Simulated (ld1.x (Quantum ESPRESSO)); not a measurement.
## Cm (Z = 96) ultrasoft: all-electron and pseudo phase curves

ld1.x (Quantum ESPRESSO) 7.5 input, shortened:

```
&input
   title='Cm', zed=96., rel=1, dft='PBE', iswitch=3,
   config='[Rn] 5f7 6d1 7s2 7p0'
 /
 &inputp
   pseudotype=3, tm=.true., lloc=-1, rcloc=1.25,
   nlcc=.false.,
   which_augfun='PSQ', rmatch_augfun=0.75
 /
8
6S  1  0   2.00   0.00  1.70  2.05  0.0
7S  2  0   2.00   0.00  1.70  2.05  0.0
6P  2  1   6.00   0.00  2.20  2.45  0.0
7P  3  1   0.00   0.00  2.20  2.45  0.0
6D  3  2   1.00   0.00  2.10  2.75  0.0
6D  3  2   0.00   0.50  2.10  2.75  0.0
5F  4  3   7.00   0.00  0.80  0.95  0.0
5F  4  3   0.00   3.30  0.80  0.95  0.0
 &test
   configts(1)='5f7 6s2 6p6 6d1 7s2 7p0'
 /
```

The phase is arctan(r·u′/u) with u = r·R(r), unwrapped; energies in Ry, scanned from -6 to 5 Ry. A pole is an energy at which the radial function vanishes at the test radius. The pseudo phase is shifted by a multiple of π to meet the all-electron one at the reference energy, and phase errors are pseudo minus all-electron; the curves can meet again beyond the range given. Levels narrower than the energy grid can be missing from the lists of poles.

```
channel  radius (bohr)  reference energy (Ry)  poles, all-electron  poles, pseudo  unbroken range about the reference energy with phases within 0.05 rad  phase error 1 Ry above the reference energy (rad)
      s           3.02                  -0.33          -4.09, 2.08    -4.09, 2.06                                                              below 4.8                                             -0.000
      p           3.02                  -0.08          -1.74, 3.92    -1.74, 4.87                                                              below 0.9                                             +0.055
      d           3.02                  -0.15                 0.76     0.76, 2.94                                                              below 2.3                                             -0.000
      f           3.02                  -0.50          -0.44, 3.76    -0.44, 3.76                                                        the whole range                                             +0.000
```

The ghost test of this file was not conclusive. Its overlap operator is not positive definite in a basis up to 400 Ry (lowest eigenvalue s -0.21, p -0.10), so the file is unfit for use: the generalised eigenproblem breaks down once the basis is large enough, and its test numbers describe a broken file.

Phases in the s channel:

| E (Ry) | all-electron | pseudo |
| --- | --- | --- |
| -6.00 | 1.421 | 1.421 |
| -5.48 | 1.410 | 1.410 |
| -4.96 | 1.396 | 1.396 |
| -4.44 | 1.362 | 1.362 |
| -3.92 | -1.712 | -1.712 |
| -3.40 | -1.761 | -1.761 |
| -2.88 | -1.791 | -1.791 |
| -2.36 | -1.827 | -1.827 |
| -1.84 | -1.880 | -1.880 |
| -1.32 | -1.972 | -1.972 |
| -0.80 | -2.184 | -2.184 |
| -0.28 | -2.909 | -2.909 |
| 0.24 | -4.094 | -4.095 |
| 0.76 | -4.470 | -4.470 |
| 1.28 | -4.608 | -4.609 |
| 1.80 | -4.683 | -4.684 |
| 2.32 | -4.735 | -4.737 |
| 2.84 | -4.779 | -4.782 |
| 3.36 | -4.824 | -4.829 |
| 3.88 | -4.880 | -4.888 |
| 4.40 | -4.965 | -4.985 |
| 4.92 | -5.138 | -5.206 |

Time and hardware: the calculation behind this needed 1.8 s on one thread (processor not recorded).
